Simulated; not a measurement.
Program: an electronic-structure code.

input.yaml

```yaml
crystal:
  periodic: [false, false, false]
  atoms:
    - { symbol: C, position_ang: [-0.15864, -0.041733, 1.814696] }
    - { symbol: C, position_ang: [0.053023, 0.143332, 0.628144] }
    - { symbol: B, position_ang: [0.323965, 0.384852, -0.85525] }
    - { symbol: O, position_ang: [-0.132962, -0.470972, -1.817007] }
    - { symbol: H, position_ang: [-0.340174, -0.196779, 2.860904] }
    - { symbol: H, position_ang: [0.948741, 1.335587, -1.23555] }
    - { symbol: H, position_ang: [-0.632751, -1.222287, -1.441536] }
basis:
  gaussian: { orbitals: def2-mTZVP }
hamiltonian:
  xc: pbe
  dispersion: d4
neb:
  order_check: false
  images: 7
  f_tol: 0.03
  max_iterations: 8
  final_atoms:
    - { symbol: C, position: [-0.10895893, 0.06156483, 2.00123074] }
    - { symbol: C, position: [-0.00610167, 0.06813842, 0.78688919] }
    - { symbol: B, position: [0.17239402, 0.15893715, -0.72244249] }
    - { symbol: O, position: [-0.37298377, -0.81610217, -1.51058454] }
    - { symbol: H, position: [-0.20844253, 0.04184207, 3.06930026] }
    - { symbol: H, position: [0.78307282, 1.07426409, -1.21353056] }
    - { symbol: H, position: [-0.19777794, -0.65664439, -2.45646159] }
  initial_path: idpp
```

Command:

```bash
$ dft run input.yaml --threads 1 --pin off --max-ram 2048MiB --backend cpu --events-out ev --progress --plain --runs-dir out
```

Does this input run?

The program refused the input.

```
Error: 7 input errors — fix all and re-run
  1. invalid value for `neb.final_atoms`: atom 0 takes position alone, and under basis.gaussian position_ang alone
  2. invalid value for `neb.final_atoms`: atom 1 takes position alone, and under basis.gaussian position_ang alone
  3. invalid value for `neb.final_atoms`: atom 2 takes position alone, and under basis.gaussian position_ang alone
  4. invalid value for `neb.final_atoms`: atom 3 takes position alone, and under basis.gaussian position_ang alone
  5. invalid value for `neb.final_atoms`: atom 4 takes position alone, and under basis.gaussian position_ang alone
  6. invalid value for `neb.final_atoms`: atom 5 takes position alone, and under basis.gaussian position_ang alone
  7. invalid value for `neb.final_atoms`: atom 6 takes position alone, and under basis.gaussian position_ang alone
```

Timing: the PBE-D4/def2-mTZVP path search behind this (7 atoms in its input) lasted 0.16 s of wall time on one thread of AMD EPYC (Zen 3). The host was shared with other jobs. The program was a development build.
